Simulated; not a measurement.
The numbers below are computed, except where a source is named.
Neutral flerovium, configuration [Rn] 5f14 6d10 7s2 7p2 (a chosen configuration; the ground configuration is not known).

Level of theory: Dirac Kohn-Sham, PW91, spin-unpolarised, spherical densities, point nucleus; open shells fill j = l - 1/2 first (a radial shooting solver on a logarithmic mesh with Libxc functionals).

Energy parts (hartree):
total: -49964.8454
kinetic: 75271.9631
electron-nucleus: -142142.9126
Hartree: 17643.4610
exchange-correlation: -737.3570

Orbitals (lengths in bohr, moments of r in powers of bohr; r(90%) holds 90 % of the orbital's charge):
orbital  occ.  eigenvalue (hartree)      <r^2>       <r>  r(90%)  small-component weight
1s1/2       2             -7459.592  0.0001293  0.009360  0.0180                2.20e-01
2s1/2       2             -1530.239   0.001835   0.03848  0.0626                5.45e-02
2p1/2       2             -1481.608   0.001181   0.02982  0.0527                5.46e-02
2p3/2       4             -1036.575   0.002336   0.04370  0.0713                4.03e-02
3s1/2       2             -411.2469    0.01225    0.1026   0.153                1.91e-02
3p1/2       2             -390.0388    0.01073   0.09505   0.146                1.90e-02
3p3/2       4             -281.9794    0.01675    0.1198   0.180                1.48e-02
3d3/2       4             -253.0823    0.01223    0.1020   0.159                1.47e-02
3d5/2       6             -235.2410    0.01373    0.1086   0.167                1.38e-02
4s1/2       2             -118.4518    0.05522    0.2206   0.317                7.46e-03
4p1/2       2             -108.5242    0.05375    0.2167   0.315                7.34e-03
4p3/2       4             -77.55343    0.07784    0.2616   0.377                5.71e-03
4d3/2       4             -63.44486    0.07362    0.2528   0.373                5.47e-03
4d5/2       6             -58.59655    0.08034    0.2644   0.389                5.15e-03
4f5/2       6             -40.10614    0.06835    0.2435   0.370                4.79e-03
4f7/2       8             -38.67158    0.07128    0.2489   0.377                4.66e-03
5s1/2       2             -31.25686     0.2124    0.4355   0.613                2.85e-03
5p1/2       2             -26.88794     0.2209    0.4431   0.628                2.73e-03
5p3/2       4             -17.90851     0.3158    0.5304   0.750                2.06e-03
5d3/2       4             -11.93299     0.3534    0.5585   0.804                1.82e-03
5d5/2       6             -10.69162     0.3859    0.5839   0.840                1.69e-03
6s1/2       2              -5.89559     0.8638    0.8806    1.24                8.77e-04
6p1/2       2              -4.30861     0.9850    0.9386    1.33                7.72e-04
5f5/2       6              -3.60560     0.5157    0.6670   1.000                1.26e-03
5f7/2       8              -3.33508     0.5405    0.6828    1.02                1.21e-03
6p3/2       4              -2.35773      1.528     1.168    1.66                5.08e-04
6d3/2       4              -0.62354      2.585     1.499    2.23                3.07e-04
7s1/2       2              -0.49723      5.439     2.194    3.20                1.41e-04
6d5/2       6              -0.46738      3.040     1.620    2.44                2.63e-04
7p1/2       2              -0.18273      9.246     2.818    4.29                8.17e-05
7p3/2       0              -0.05322      23.66     4.464    7.03                2.83e-05

The highest occupied level is 7p1/2 at -4.972 eV. The density falls to 0.001 e/bohr^3 at r = 4.44 bohr. Summed over all electrons, <r^2> = 83.58 bohr^2, which gives a Langevin (diamagnetic) susceptibility term of -66.2 x 10^-6 cm^3/mol.

Timing: the run behind this took 0.3 s of wall time on one thread (processor not recorded).
